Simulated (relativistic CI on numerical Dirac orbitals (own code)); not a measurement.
Calculated at this level of theory: Dirac-Coulomb-Breit CI, separate exchange-only KLI orbitals for each configuration, QED by a radiative potential, unscaled Slater integrals (own radial code, finite nucleus).

The strongest absorption lines from the ground level of an ion, among the configurations computed and to levels below about 3000 eV (vacuum wavelength in Å, gf): 5.7175 (1.1), 7.7817 (1.7), 7.7885 (4.2), 7.8123 (4.3), 8.3375 (1.9), 8.3458 (0.5), 8.5161 (0.62), 22.728 (1.3).

Which ion is it?
A. Ts LXXXIII
B. Ts LXXXVII
C. Lr LXXI
D. Ts LXXXV

D. Ts LXXXV has 33 electrons and the ground level 4s²4p³ ²P°3/2; the strongest line goes to 4s²4p²4d ²D5/2. The pattern of lines fixes the number of electrons, and along that sequence the line energies rise steadily with the charge (about as its square where n changes within one kind of shell, about linearly where n is kept but much faster in heavy ions where fine structure, which grows about as Z⁴, sets the gap, and irregularly where shells cross), which fixes Z. Configurations outside the model, such as inner-shell arrays, can give stronger lines. At this charge energies of transitions that change n are usually good to better than 1 %, and those within a shell (Δn = 0) to a few per cent.

LS names give the leading component of a level, which can be under half, so a name can repeat, a term be missing and a line seem to break the LS rules.

Time and hardware: the run behind this took 1.3 s of wall time on one thread (processor not recorded).
